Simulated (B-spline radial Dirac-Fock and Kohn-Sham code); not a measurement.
# L2 emission of Sg⁴⁺

System: Sg⁴⁺ in the configuration 1s2 2s2 2p6 3s2 3p6 3d10 4s2 4p6 4d10 4f14 5s2 5p6 5d10 5f14 6s2 6p6 6d2 (predicted ground configuration).

Input file task.json (cfg lists n, l and occupation; rrms is the nuclear radius in fm):

```json
{"items": [{
  "Z": 106,
  "q": 4,
  "cfg": [[1, 0, 2], [2, 0, 2], [2, 1, 6], [3, 0, 2], [3, 1, 6], [3, 2, 10], [4, 0, 2], [4, 1, 6], [4, 2, 10], [4, 3, 14], [5, 0, 2], [5, 1, 6], [5, 2, 10], [5, 3, 14], [6, 0, 2], [6, 1, 6], [6, 2, 2]],
  "A": 269,
  "rrms": 5.9666,
  "do": ["binding", "quiet", "decay"],
  "holes": ["K", "L1", "L2", "L3", "M1", "M2", "M3", "M4", "M5", "N1", "N2", "N3", "N4", "N5", "N6", "N7"]
}]}
```

Launch: `python xray_run.py task.json out`

Model: a relativistic independent-particle model: LDA orbitals of the hole state, radiative multipoles to third order, Auger rates from the Coulomb interaction with a continuum orbital, Dirac-Fock energies. Program: a radial B-spline solver.

```tsv
line	multipole	energy (eV)	width (meV)	share (%)
L2-L3	M1	7869.1	2.63	0.0306
Lη (L2-M1)	E1	23058.3	188	2.19
L2-M3	E2	25426.7	12.3	0.143
Lβ1 (L2-M4)	E1	26150.8	6300	73.4
Lγ5 (L2-N1)	E1	29341.4	54.1	0.630
L2-N3	E2	30097.8	4.13	0.0481
Lγ1 (L2-N4)	E1	30447.3	1600	18.6
L2-N6	E2	30998.9	13.9	0.161
L2-O1	E1	31184.7	15.8	0.184
Lγ6 (L2-O4)	E1	31568.7	379	4.41
L2-P1	E1	31692.8	3.50	0.0407
L2-O6	E2	31756.3	2.61	0.0304
L2-P4	E1	31790.3	9.02	0.105
```

The listed lines hold 100.0 % of the radiative rate. The radiative width is 8.59 eV in the length form and 8.83 eV in the velocity form; the two differ because the transition energies are not eigenvalue differences of the potential that gave the orbitals.

Values without a named source are computed, but for edge energies of neutral atoms, which are taken from tables.
